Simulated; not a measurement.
Species: W2+. Configuration: [Xe] 4f14 5d4.

Calculated with a radial shooting solver on a logarithmic mesh with Libxc functionals: scalar-relativistic Kohn-Sham, exchange-only r2SCAN, spin-polarised, spherical densities, finite nucleus; open shells are filled with parallel spins first (spin-orbit coupling, left out, can overturn this in heavy ions); meta-GGA in the generalised Kohn-Sham scheme; Fermi nuclear charge, rms radius 5.3658 fm.

Energy parts (eV):
| part | energy |
|---|---|
| total | -439098.45 |
| kinetic | 483803.47 |
| electron-nucleus | -1084677.82 |
| Hartree | 170443.67 |
| exchange | -8667.77 |

Orbitals (lengths in bohr, moments of r in powers of bohr; r(max) is where P^2 peaks):
[
 {"orbital": "1s up", "occ.": "1", "eigenvalue (eV)": "-69579.06", "r(max)": "0.01146"},
 {"orbital": "1s down", "occ.": "1", "eigenvalue (eV)": "-69579.09", "r(max)": "0.01146"},
 {"orbital": "2s up", "occ.": "1", "eigenvalue (eV)": "-12048.39", "r(max)": "0.06565"},
 {"orbital": "2s down", "occ.": "1", "eigenvalue (eV)": "-12048.11", "r(max)": "0.06565"},
 {"orbital": "2p up", "occ.": "3", "eigenvalue (eV)": "-10536.69", "r(max)": "0.05389"},
 {"orbital": "2p down", "occ.": "3", "eigenvalue (eV)": "-10536.48", "r(max)": "0.05388"},
 {"orbital": "3s up", "occ.": "1", "eigenvalue (eV)": "-2796.375", "r(max)": "0.1851"},
 {"orbital": "3s down", "occ.": "1", "eigenvalue (eV)": "-2796.387", "r(max)": "0.1851"},
 {"orbital": "3p up", "occ.": "3", "eigenvalue (eV)": "-2346.428", "r(max)": "0.1832"},
 {"orbital": "3p down", "occ.": "3", "eigenvalue (eV)": "-2346.419", "r(max)": "0.1832"},
 {"orbital": "3d up", "occ.": "5", "eigenvalue (eV)": "-1827.801", "r(max)": "0.1495"},
 {"orbital": "3d down", "occ.": "5", "eigenvalue (eV)": "-1827.671", "r(max)": "0.1495"},
 {"orbital": "4s up", "occ.": "1", "eigenvalue (eV)": "-594.9258", "r(max)": "0.4207"},
 {"orbital": "4s down", "occ.": "1", "eigenvalue (eV)": "-594.7562", "r(max)": "0.4208"},
 {"orbital": "4p up", "occ.": "3", "eigenvalue (eV)": "-446.5199", "r(max)": "0.4411"},
 {"orbital": "4p down", "occ.": "3", "eigenvalue (eV)": "-446.3771", "r(max)": "0.4412"},
 {"orbital": "4d up", "occ.": "5", "eigenvalue (eV)": "-257.2859", "r(max)": "0.4524"},
 {"orbital": "4d down", "occ.": "5", "eigenvalue (eV)": "-257.0999", "r(max)": "0.4525"},
 {"orbital": "4f up", "occ.": "7", "eigenvalue (eV)": "-48.1188", "r(max)": "0.4303"},
 {"orbital": "4f down", "occ.": "7", "eigenvalue (eV)": "-47.6185", "r(max)": "0.4300"},
 {"orbital": "5s up", "occ.": "1", "eigenvalue (eV)": "-96.7004", "r(max)": "0.9679"},
 {"orbital": "5s down", "occ.": "1", "eigenvalue (eV)": "-94.4398", "r(max)": "0.9622"},
 {"orbital": "5p up", "occ.": "3", "eigenvalue (eV)": "-60.7071", "r(max)": "1.098"},
 {"orbital": "5p down", "occ.": "3", "eigenvalue (eV)": "-57.4549", "r(max)": "1.086"},
 {"orbital": "5d up", "occ.": "4", "eigenvalue (eV)": "-20.2883", "r(max)": "1.476"},
 {"orbital": "5d down", "occ.": "0", "eigenvalue (eV)": "-15.4134", "r(max)": "1.425"}
]

The highest occupied level is 5d up at -20.288 eV. The electron density at the nucleus is 1.515e+06 e/bohr^3 (large components only).

Run time: the calculation behind this took 0.3 s of wall time on one thread (processor not recorded).
